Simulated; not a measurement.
Isolated molecules relaxed with PBE0-D4/def2-TZVP; ΔE leaves out vibrations. CBS: MP2 limit from def2 TZ/QZ plus the TZ coupled-cluster correction, frozen cores. This one scheme is used for every species. One conformer a species, not always the lowest.

`OB[SiH2][AlH2]` + `FBC[SiH3]` → `[AlH2][SiH2]BC[SiH3]` + `OBF`  (redistribution)

```tsv
species	CCSD(T)/CBS(def2) energy (Eh)
`OB[SiH2][AlH2]`	-634.67870
`FBC[SiH3]`	-455.38583
`[AlH2][SiH2]BC[SiH3]`	-888.99748
`OBF`	-201.07426
```

**Question.** Work out ΔE.

**Answer.** ΔE = (-888.99748) + (-201.07426) − (-634.67870) − (-455.38583) = -0.00721 Eh = -0.20 eV.

Largest T1 diagnostic among the species: 0.015.

The D4 term adds −0.07 eV with B3LYP and −0.04 eV with PBE0; it sums over pairs of atoms, weighted by their polarisabilities, and B3LYP, whose exchange is more repulsive, gets the larger term. In def2-TZVPP, CCSD(T) changes the Hartree–Fock value by −0.08 eV (the triples alone add −0.02 eV) and MP2 changes it by −0.11 eV.

B3LYP here is the variant with VWN-RPA as its local correlation; programs differ in this.

Wall times of runs on species here (5 to 15 atoms): PBE0-D4/def2-TZVPP single point (4 runs), 1.4 to 5 s each; CCSD(T)/def2-TZVPP single point (4 runs), 9.5 s to 17 min each. They ran on 2 to 4 threads of various AMD EPYC and Arm Neoverse processors (where recorded). Some hosts were shared, and the program was a development build.
